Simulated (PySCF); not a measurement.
Isomers of C5H8OSi.

All values: wB97X-D/def2-SVPD (PySCF) at PBE0-D3(BJ)/def2-SVP geometries, gas phase, one conformer each. Core orbitals are frozen in the response; Δα² is half the sum of the squared differences of the principal polarisabilities.

**Question.** Rank by polarisability anisotropy Δα, lowest first.
A. `[SiH3:1][O:2][C:3]1=[CH:4][CH:5]=[CH:6][CH2:7]1` with Si1–O2–C3–C4 180°
B. `[CH2:1]=[CH:2][C:3]#[C:4][SiH2:5][O:6][CH3:7]` with C4–Si5–O6–C7 -56°
C. `[CH:1]#[C:2][C:3](=[CH2:4])[CH2:5][O:6][SiH3:7]` with C2–C3–C5–O6 180°, C3–C5–O6–Si7 173°
D. `[CH3:1][C:2]#[C:3]/[CH:4]=[CH:5]/[O:6][SiH3:7]` with C4–C5–O6–Si7 -1°
E. `[CH2:1]=[CH:2][O:3][SiH2:4][C:5]#[C:6][CH3:7]` with C1–C2–O3–Si4 7°, C2–O3–Si4–C5 -65°
F. `[CH3:1][C:2]#[C:3]/[CH:4]=[CH:5]\[O:6][SiH3:7]` with C4–C5–O6–Si7 0°

**Answer.** E (5.34 Å³), A (5.95 Å³), C (6.68 Å³), F (7.46 Å³), B (10.01 Å³), D (12.18 Å³).

**Question.** Rank by HOMO–LUMO gap, lowest first.
A. `[CH3:1][O:2][C:3]1=[CH:4][CH:5]=[CH:6][SiH2:7]1` with C1–O2–C3–C4 0°
B. `[CH:1]#[C:2][C:3](=[CH2:4])[CH2:5][O:6][SiH3:7]` with C2–C3–C5–O6 180°, C3–C5–O6–Si7 173°
C. `[CH2:1]=[CH:2][O:3][SiH2:4][C:5]#[C:6][CH3:7]` with C1–C2–O3–Si4 7°, C2–O3–Si4–C5 -65°
D. `[SiH3:1][CH2:2][c:3]1[cH:4][cH:5][cH:6][o:7]1` with Si1–C2–C3–C4 107°
E. `[CH:1]#[C:2][Si@H:3]1[CH2:4][CH2:5][CH2:6][O:7]1` with C2–Si3–C4–C5 133°, Si3–C4–C5–C6 -33°, C4–C5–C6–O7 42°, C5–C6–O7–Si3 -29°
F. `[CH3:1][C:2]#[C:3]/[CH:4]=[CH:5]/[O:6][SiH3:7]` with C4–C5–O6–Si7 -1°

**Answer.** A (8.39 eV), F (9.34 eV), B (9.79 eV), D (9.95 eV), C (10.14 eV), E (11.08 eV).

**Question.** Rank by mean static polarisability, highest first.
A. `[CH3:1][O:2][C:3]1=[CH:4][CH:5]=[CH:6][SiH2:7]1` with C1–O2–C3–C4 0°
B. `[CH3:1][C:2]#[C:3]/[CH:4]=[CH:5]/[O:6][SiH3:7]` with C4–C5–O6–Si7 -1°
C. `[CH:1]#[C:2][C:3](=[CH2:4])[CH2:5][O:6][SiH3:7]` with C2–C3–C5–O6 180°, C3–C5–O6–Si7 173°
D. `[SiH3:1][O:2][C:3]1=[CH:4][CH:5]=[CH:6][CH2:7]1` with Si1–O2–C3–C4 180°
E. `[CH2:1]=[CH:2][C:3]#[C:4][SiH2:5][O:6][CH3:7]` with C4–Si5–O6–C7 -56°
F. `[CH:1]#[C:2][Si@H:3]1[CH2:4][CH2:5][CH2:6][O:7]1` with C2–Si3–C4–C5 133°, Si3–C4–C5–C6 -33°, C4–C5–C6–O7 42°, C5–C6–O7–Si3 -29°

**Answer.** B (14.53 Å³), E (14.21 Å³), C (13.61 Å³), A (13.18 Å³), D (12.92 Å³), F (12.29 Å³).

All values together:

```csv
SMILES,μ (D),HOMO (eV),LUMO (eV),α (Å³),Δα (Å³),ΔSCF removal energy (eV)
CC#C/C=C\O[SiH3],1.12,-7.99,1.30,13.75,7.46,8.14
C=CO[SiH2]C#CC,2.25,-8.72,1.41,13.27,5.34,9.00
C#CC(=C)CO[SiH3],0.81,-8.86,0.93,13.61,6.68,9.06
[SiH3]OC1=CC=CC1,1.38,-7.58,1.40,12.92,5.95,7.71
[SiH3]Cc1ccco1,0.77,-8.07,1.87,13.11,5.46,8.22
CC#C/C=C/O[SiH3],0.47,-7.93,1.41,14.53,12.18,8.08
C#C[Si@H]1CCCO1,1.83,-9.72,1.36,12.29,4.92,9.91
COC1=CC=C[SiH2]1,1.68,-7.83,0.55,13.18,5.72,7.92
C=CC#C[SiH2]OC,1.95,-9.02,0.32,14.21,10.01,9.19
```

Conformers: `[CH3:1][C:2]#[C:3]/[CH:4]=[CH:5]\[O:6][SiH3:7]` with C4–C5–O6–Si7 0°; `[CH2:1]=[CH:2][O:3][SiH2:4][C:5]#[C:6][CH3:7]` with C1–C2–O3–Si4 7°, C2–O3–Si4–C5 -65°; `[CH:1]#[C:2][C:3](=[CH2:4])[CH2:5][O:6][SiH3:7]` with C2–C3–C5–O6 180°, C3–C5–O6–Si7 173°; `[SiH3:1][O:2][C:3]1=[CH:4][CH:5]=[CH:6][CH2:7]1` with Si1–O2–C3–C4 180°; `[SiH3:1][CH2:2][c:3]1[cH:4][cH:5][cH:6][o:7]1` with Si1–C2–C3–C4 107°; `[CH3:1][C:2]#[C:3]/[CH:4]=[CH:5]/[O:6][SiH3:7]` with C4–C5–O6–Si7 -1°; `[CH:1]#[C:2][Si@H:3]1[CH2:4][CH2:5][CH2:6][O:7]1` with C2–Si3–C4–C5 133°, Si3–C4–C5–C6 -33°, C4–C5–C6–O7 42°, C5–C6–O7–Si3 -29°; `[CH3:1][O:2][C:3]1=[CH:4][CH:5]=[CH:6][SiH2:7]1` with C1–O2–C3–C4 0°; `[CH2:1]=[CH:2][C:3]#[C:4][SiH2:5][O:6][CH3:7]` with C4–Si5–O6–C7 -56°.

**Question.** By how much does the ΔSCF value exceed −ε(HOMO) over the species that have both?

**Answer.** By 0.09 to 0.28 eV, 0.17 eV on average, over 9 species.

Time and hardware: 9 timed runs behind this (TDDFT wB97X-D/def2-SVPD; inputs of 15 atoms) took 3.1 to 11 min of wall time each (median 3.6 min), on one thread of Intel Xeon at 2.5 GHz. The hosts were shared with other jobs, which can slow a run.
